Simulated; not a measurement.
Results at the PBE0-D4/def2-TZVP geometry: HOMO energy (PBE0/def2-TZVPP) -7.59 eV; HOMO energy (B3LYP/def2-TZVPP) -7.34 eV; zero-point energy (PBE0-D4/def2-TZVP) 159.5 kJ/mol.

Each molecule was computed in one conformer, which needn't be the lowest.

Task: Which molecule gave them?
A. `O=C=NBF`
B. `N#CB(F)F`
C. `COBBr`
D. `NB(O)O`

Result: D. The others give `COBBr`: -8.15, -7.87, 148.0; `N#CB(F)F`: -10.73, -10.44, 47.6; `O=C=NBF`: -9.26, -9.03, 77.1.

B3LYP here is the variant with VWN-RPA as its local correlation; programs differ in this.

Wall-clock times of runs on species here: PBE0-D4/def2-TZVP vibrational analysis (4 runs), 36 s to 2.7 min each. They ran on 2 threads of AMD EPYC 7R13 (where recorded). Some shared hosts; development build.
